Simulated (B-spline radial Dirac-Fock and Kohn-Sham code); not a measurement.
Method: Dirac-Fock (average of configuration) total-energy differences with a finite nucleus, the Breit interaction including its frequency dependence, and self-energy and vacuum-polarisation corrections. Computed with a radial B-spline solver. No correlation.

Q: Identify the element and charge state from the binding energies below (tabulated ground configuration; the least bound level is included).

```
level  binding energy (eV)
   L1               5365.5
   L3               4762.5
   M1               1411.5
   M3               1222.8
   M4                985.2
   M5                974.6
   N3                461.0
```

A: Te¹⁶⁺: Z = 52 with 36 electrons, [Ar] 3d10 4s2 4p6.

Q: An atom or ion in its tabulated ground configuration has these computed binding energies (the last is its least bound level). Which is it?

| level | binding energy (eV) |
| --- | --- |
| 1s | 147332.1 |
| 2s | 30181.4 |
| 3p1/2 | 8753.2 |
| 3p3/2 | 7294.6 |
| 4d3/2 | 2722.2 |
| 4d5/2 | 2644.9 |
| 4f | 2235.2 |

A: Md⁴⁴⁺: Z = 101 with 57 electrons, [Kr] 4d10 4f11. The hydrogen-like estimate √(E/Ry) = 104.1 for the K level lies 3.1 above Z (screening lowers it, relativity raises it); the outermost level, at 2235.2 eV, points to the charge.

Q: Identify the element and charge state from the binding energies below (tabulated ground configuration; the least bound level is included).

```tsv
level	binding energy (eV)
1s	88013.5
2s	19608.2
2p1/2	19012.1
2p3/2	17051.6
3s	7685.9
3p1/2	7442.4
3p3/2	6933.1
```

A: Hg⁶²⁺: Z = 80 with 18 electrons, [Ne] 3s2 3p6. The hydrogen-like estimate √(E/Ry) = 80.4 for the K level lies 0.4 above Z (screening lowers it, relativity raises it); the outermost level, at 6933.1 eV, points to the charge.

Q: An atom or ion in its tabulated ground configuration has these computed binding energies (the last is its least bound level). Which is it?

| level | binding energy (eV) |
| --- | --- |
| 1s | 119150.5 |
| 2s | 25269.8 |
| 2p3/2 | 20670.8 |
| 3d3/2 | 7073.4 |
| 3d5/2 | 6886.9 |
| 4s | 4292.6 |
| 4p | 3932.7 |

A: U⁵⁹⁺: Z = 92 with 33 electrons, [Ar] 3d10 4s2 4p3. The hydrogen-like estimate √(E/Ry) = 93.6 for the K level lies 1.6 above Z (screening lowers it, relativity raises it); the outermost level, at 3932.7 eV, points to the charge.

Q: Identify the element and charge state from the binding energies below (tabulated ground configuration; the least bound level is included).

| level | binding energy (eV) |
| --- | --- |
| 1s | 82744.9 |
| 2p1/2 | 15761.0 |
| 3p1/2 | 5112.6 |
| 3p3/2 | 4694.2 |
| 3d3/2 | 4252.2 |
| 4p1/2 | 2334.1 |
| 4d | 2009.6 |

A: Au⁴²⁺: Z = 79 with 37 electrons, [Kr] 4d1. The hydrogen-like estimate √(E/Ry) = 78.0 for the K level lies 1.0 below Z (screening lowers it, relativity raises it); the outermost level, at 2009.6 eV, points to the charge.
